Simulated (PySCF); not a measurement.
Job file and geometry (Å, from GFN2-xTB) of an NMR shielding run on SMILES [SiH3][N]([GeH2][CH3])[SiH3], CH11GeNSi2, PySCF, GIAO PBE0/pcSseg-1 NMR shielding, non-relativistic, gas phase; density fitting, a coarse starting grid and PySCF grid level 2 are the driver's defaults:

```
$ OMP_NUM_THREADS=1 python probes_run.py task.json out

{"job": {"kind": "nmr", "xc": "PBE0", "basis": "pcSseg-1"}, "charge": 0, "multiplicity": 1}
C     -2.326631    -0.765458     0.365781
Ge    -1.072839     0.600068    -0.286394
N      0.650499     0.251440     0.274329
Si     1.160126    -1.408174     0.215177
Si     1.758257     1.573384     0.490484
H     -3.347959    -0.494955     0.108985
H     -2.108125    -1.734827    -0.075145
H     -2.260475    -0.859631     1.447069
H     -1.412278     1.981552     0.217315
H     -1.075360     0.661189    -1.801123
H      0.873683    -1.979782    -1.108270
H      0.418649    -2.156295     1.238723
H      2.593674    -1.444902     0.486081
H      2.737751     1.147336     1.488413
H      2.419122     1.917297    -0.776037
H      0.984305     2.720702     0.970685
```

Problem. What does the program print?

Solution. 
```
coarse grid: 57736 points
cycle   1  E = -2754.5223198099  dE = -5.752e-01  |g| = 9.867e-01  |ddm| = 3.620e+00
cycle   2  E = -2754.4207035401  dE =  1.016e-01  |g| = 1.164e+00  |ddm| = 1.270e+00
cycle   3  E = -2754.6093383184  dE = -1.886e-01  |g| = 2.107e-01  |ddm| = 9.373e-01
cycle   4  E = -2754.6183566995  dE = -9.018e-03  |g| = 6.772e-02  |ddm| = 2.170e-01
cycle   5  E = -2754.6191005689  dE = -7.439e-04  |g| = 8.245e-03  |ddm| = 5.615e-02
cycle   6  E = -2754.6191153993  dE = -1.483e-05  |g| = 2.266e-03  |ddm| = 9.509e-03
cycle   7  E = -2754.6191164715  dE = -1.072e-06  |g| = 6.448e-04  |ddm| = 2.261e-03
final grid: 118184 points
cycle   8  E = -2754.6190731873  dE = -6.576e-08  |g| = 7.377e-04  |ddm| = 2.444e-03
cycle   9  E = -2754.6190731142  dE =  7.316e-08  |g| = 9.236e-04  |ddm| = 1.334e-03
cycle  10  E = -2754.6190733125  dE = -1.984e-07  |g| = 9.315e-05  |ddm| = 7.501e-04
cycle  11  E = -2754.6190733142  dE = -1.721e-09  |g| = 1.924e-05  |ddm| = 8.688e-05
cycle  12  E = -2754.6190733143  dE = -7.367e-11  |g| = 3.981e-06  |ddm| = 2.218e-05
converged SCF energy = -2754.6190733143

GIAO shielding tensors (ppm)
atom      isotropic    diamagn.    paramagn.     s11        s22        s33       span
  0 C      189.701     252.062     -62.361    182.401    191.035    195.666     13.265
  1 Ge    1373.822    2756.993   -1383.170   1246.691   1329.254   1545.523    298.832
  2 N      283.226     334.588     -51.362    270.780    283.708    295.190     24.410
  3 Si     399.824     881.426    -481.602    360.838    368.644    469.989    109.151
  4 Si     391.123     880.423    -489.300    333.931    366.725    472.712    138.781
  5 H       31.390      28.654       2.736     26.222     27.596     40.351     14.129
  6 H       30.829      31.180      -0.351     25.598     29.050     37.840     12.243
  7 H       31.021      30.822       0.199     26.167     28.424     38.472     12.305
  8 H       26.902      30.647      -3.745     19.903     22.988     37.815     17.912
  9 H       26.771      30.408      -3.637     19.882     22.267     38.165     18.283
 10 H       26.933      30.610      -3.677     23.452     24.698     32.650      9.199
 11 H       26.947      31.016      -4.070     22.704     25.695     32.440      9.736
 12 H       26.909      30.313      -3.404     23.091     25.445     32.189      9.098
 13 H       26.790      29.686      -2.896     22.895     25.008     32.468      9.573
 14 H       26.867      29.387      -2.520     22.958     24.413     33.230     10.272
 15 H       26.910      29.871      -2.961     22.978     25.754     31.998      9.020
```

Relativistic effects, spin–orbit coupling among them, are left out; they matter for Ge and for the light atoms bonded to it.

Size and cost of the density-fitted run: 178 basis functions, about 70 core-seconds.
